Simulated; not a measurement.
A set of 12 reactions (ligand exchange), with CCSD(T)/CBS values in kJ/mol:

```
                                                                                         reaction      ΔE
`[SiH3][CH2][GeH2][Cl]` + `N=[C]1[CH2][GeH2]1` → `[SiH3]/N=[C]1/[CH2][GeH2]1` + `[CH3][GeH2][Cl]`   -49.4
                          `O[SiH2]C#C[SiH2]O` + `O[SiH](O)O` → `O[SiH2]O[SiH](O)O` + `C#C[SiH2]O`   -90.6
                                `[F][GeH]([Cl])[O][SiH3]` + H–F → `[F][GeH]([F])[Cl]` + `O[SiH3]`    -0.8
                                                     `O=C[SiH](O)S` + HCl → `O[SiH](S)Cl` + `C=O`  -114.9
                                                 `[InH2][C]1=NC1` + H₂S → `[SH][InH2]` + `C1=NC1`   -89.1
                                               `[AlH2][SiH2]P` + H₂Te → `P[TeH]` + `[AlH2][SiH3]`   -11.1
                 `O/C([SiH3])=C/[SiH3]` + `[SiH3]C[AsH2]` → `[SiH3]C[AsH][SiH3]` + `O/C=C/[SiH3]`   -43.5
                        `O[SiH2]C#C[SiH2]O` + `CN[SiH2]Cl` → `CN([SiH2]O)[SiH2]Cl` + `C#C[SiH2]O`   -25.5
                                       `[F][Al]([SiH3])[SH]` + NH₃ → `[NH2][Al]([F])[SiH3]` + H₂S    20.6
                                                  `[CH3][GeH2][Br]` + H–F → `[F][GeH2][Br]` + CH₄   -61.0
                                                `CC(Cl)[SiH2]N` + `BNC` → `BN(C)[SiH2]N` + `CCCl`   -53.1
                     `[NH2][Al]([SiH3])[SiH2]O` + `[AsH3]` → `O[SiH2][AsH2]` + `[NH2][AlH][SiH3]`   -35.5
```

Gas-phase electronic energies from the program, PBE0-D4/def2-TZVP geometries. CBS: MP2 limit from def2 TZ/QZ plus the TZ coupled-cluster correction, frozen cores. This one scheme is used for every species. Double bonds are as drawn, so ΔE can hold a change between cis and trans. Functionals use def2-TZVPP. B3LYP here is the variant with VWN-RPA as its local correlation; programs differ in this. def2 core potentials past Kr. For As, Br, Ge, In, Te outer-core shells are correlated without core-valence functions, which leaves a few kJ/mol of doubt a bond. Scalar relativity is left out up to krypton. Each species was taken in one conformer, which may not be the lowest.

**Question.** Give the mean, mean absolute and largest difference (level minus CCSD(T)/CBS, kJ/mol) for: PBE-D4, r2SCAN-D4, PBE0-D4, B3LYP-D4, ωB97X-V, ωB97M-V, r2SCAN, B3LYP, HF/def2-TZVPP, CCSD/def2-TZVPP, CCSD(T)/def2-TZVPP, SCS-MP2/def2-QZVPP, MP2/CBS(def2), CCSD/CBS(def2). (An estimate is asked.)

**Answer.** The calculation gave: 
```csv
level,mean,mean absolute,largest
PBE-D4,2.7,6.9,14.1
r2SCAN-D4,-1.7,5.1,-15.8
PBE0-D4,1.6,4.6,8.3
B3LYP-D4,-2.0,3.8,-15.0
ωB97X-V,-1.1,3.2,-13.8
ωB97M-V,-1.7,2.9,-10.6
r2SCAN,-2.0,5.5,-16.7
B3LYP,-2.9,7.2,-20.8
HF/def2-TZVPP,-7.2,9.1,-26.6
CCSD/def2-TZVPP,0.0,2.7,5.1
CCSD(T)/def2-TZVPP,0.8,2.5,5.4
SCS-MP2/def2-QZVPP,-2.5,3.4,-7.7
MP2/CBS(def2),-1.9,3.4,-9.2
CCSD/CBS(def2),-0.8,1.2,-2.2
```

The largest T1 diagnostic in the set is 0.015, for `C=O` (customary mark 0.02).

CCSD(T)/CBS is a level of theory with its own doubt, and the functionals carry their triple-zeta basis error, so these figures describe this set and don't rank the functionals.

Wall-clock times of runs on species here (2 to 14 atoms): PBE-D4/def2-TZVPP single point (44 runs), 0.2 to 16 s each on 2 to 4 threads, plus one NVIDIA H100 GPU for 2 of the runs; r2SCAN-D4/def2-TZVPP single point (44 runs), 0.45 to 18 s each on 2 to 4 threads, plus one NVIDIA H100 GPU for 2 of the runs; CCSD(T)/def2-QZVPP single point (10 runs), 0.75 s to 2.5 min each on 2 threads, plus one NVIDIA H100 GPU for 2 of the runs; wB97M-V/def2-TZVPP single point (44 runs), 0.55 to 20 s each on 2 to 4 threads, plus one NVIDIA H100 GPU for 2 of the runs; PBE0-D4/def2-TZVP relaxation (44 runs), 0.6 s to 4.3 min each on 2 to 4 threads, plus one NVIDIA H100 GPU for 2 of the runs; PBE0-D4/def2-TZVP vibrational analysis (36 runs), 1.2 s to 4.1 min each on 2 to 4 threads. They ran on various AMD EPYC, Arm Neoverse and Intel Xeon processors (where recorded). Some hosts and some GPUs were shared with other jobs. The program was a development build.
